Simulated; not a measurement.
Reactions of CH3FOSi (`CO[Si]F`).

Computed with an electronic-structure code on PBE0-D4/def2-TZVP structures; ΔE is electronic, products minus reactants. CBS: MP2 limit from def2 TZ/QZ plus the TZ coupled-cluster correction, frozen cores. This one scheme is used for every species. DFT in def2-TZVPP. B3LYP here is the variant with VWN-RPA as its local correlation; programs differ in this. def2 core potentials past Kr. For Br, In, Mg outer-core shells are correlated without core-valence functions, which leaves a few kJ/mol of doubt a bond. Scalar relativity is left out up to krypton. One conformer a species, not always the lowest.

| reaction | PBE-D4 (kcal/mol) | CCSD/CBS(def2) (kcal/mol) | HF/CBS(def2) (kcal/mol) | B3LYP-D4 (kcal/mol) | CCSD(T)/CBS(def2) (kcal/mol) |
| --- | --- | --- | --- | --- | --- |
| `CO[Si]F` + `C[O][Mg][O][SiH3]` → `CO[Si]OC` + `[F][Mg][O][SiH3]` | -3.4 | -0.8 | -0.4 | -2.8 | -1.4 |
| `CO[Si]F` + HCl → `CO[Si]Cl` + H–F | 7.6 | 10.0 | 13.3 | 9.8 | 9.3 |
| `CO[Si]F` + `C[N](C)[In]([OH])[O][SiH3]` → `CN(C)[Si]F` + `C[O][In]([OH])[O][SiH3]` | 3.4 | 6.1 | 6.3 | 5.0 | 5.6 |
| `CO[Si]F` + `CS[SiH](N)F` → `N[Si]F` + `CO[SiH](F)SC` | 0.6 | -0.2 | -0.7 | 0.3 | -0.1 |
| `CO[Si]F` + H₂O → `O[Si]F` + CH₃OH | 1.1 | 1.4 | 0.1 | 1.5 | 1.7 |
| `CO[Si]F` → `F[SiH]1CO1` | 14.5 | 15.3 | 18.1 | 17.8 | 14.6 |
| `CO[Si]F` + HBr → `F[Si]Br` + CH₃OH | 3.7 | 6.0 | 6.9 | 6.1 | 5.8 |
| `CO[Si]F` + `C[O][Al]([CH3])[F]` → `C[Si]F` + `C[O][Al]([F])[O]C` | 15.3 | 12.5 | 11.0 | 14.2 | 13.1 |
| `CO[Si]F` + `C=N[SiH](O)Br` → `CO[Si]Br` + `C=N[SiH](O)F` | -3.0 | -2.8 | -3.8 | -3.5 | -2.8 |
| `CO[Si]F` + `[SiH3]N[SiH3]` → `F[Si]N([SiH3])[SiH3]` + CH₃OH | 8.7 | 9.9 | 13.3 | 10.3 | 9.2 |

Largest T1 diagnostic: 0.016, for `C[O][In]([OH])[O][SiH3]`.

Wall-clock times of runs on species here (2 to 17 atoms): PBE-D4/def2-TZVPP single point (27 runs), 0.2 to 9 s each on 2 to 4 threads, plus one NVIDIA H100 GPU for 2 of the runs; PBE0-D4/def2-TZVP vibrational analysis (22 runs), 0.8 s to 5.1 min each on 2 to 4 threads. They ran on various AMD EPYC, Arm Neoverse and Intel Xeon processors (where recorded). Some hosts and some GPUs were shared with other jobs. The program was a development build.
